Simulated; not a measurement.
# Redistribution: SiH(CH3)2Br + SiH3I → SiH(CH3)2I + SiH3Br

Species: SiH(CH3)2Br, singlet; SiH3I `[SiH3]I`, singlet; SiH(CH3)2I, singlet; SiH3Br `[SiH3]Br`, singlet. The partners trade Br for I; both sit on Si, so the bond types are kept.

Shapes, held fixed at every level: PBE0-D4/def2-TZVP. Programs: an electronic-structure code. The zero-point and thermal change to 298 K, harmonic and unscaled (PBE0-D4/def2-TZVP), is +0.4 kJ/mol.

```tsv
level	kind	ΔH(298 K) (kJ/mol)	less CCSD(T)/def2-TZVPP	core time (sum over the molecules)
HF/def2-SVP	Hartree–Fock	+2.7	+0.9	–
HF/def2-TZVPP	Hartree–Fock	+2.9	+1.1	–
PBE-D4/def2-TZVPP	GGA	+2.4	+0.6	23 s
B3LYP-D4/def2-TZVPP	global hybrid	+2.2	+0.4	44 s
BHLYP-D4/def2-TZVPP	global hybrid	+1.9	+0.1	29 s
B2PLYP/def2-TZVPP	double hybrid	+2.3	+0.5	51 s
CCSD(T)/def2-SVP	coupled cluster or CI	+1.9	+0.1	47 s
CCSD(T)/def2-TZVPP	coupled cluster or CI	+1.8	0.0	17 min
```

The highest level, CCSD(T)/def2-TZVPP, gives ΔH(298 K) = +1.8 kJ/mol; the levels span +1.8 to +2.9. That is about zero within the method's error. The column of differences is taken from that level and isn't an error. No measured value is set beside it here. For atoms past krypton def2 sets carry core potentials with scalar relativity. Relativity is left out for Br. Outer-core shells of Br, I are correlated, in sets that cover them unevenly. Core time is wall time times threads, on shared x86 and Arm servers, and rough.

Run times: 28 timed runs behind this (inputs of 5 to 11 atoms) took 0.65 s to 3.8 min of wall time each (median 3.8 s), on 2 to 4 threads of various Arm Neoverse and Intel Xeon processors (where recorded). Some hosts were shared, so the times are rough. The program was a development build.
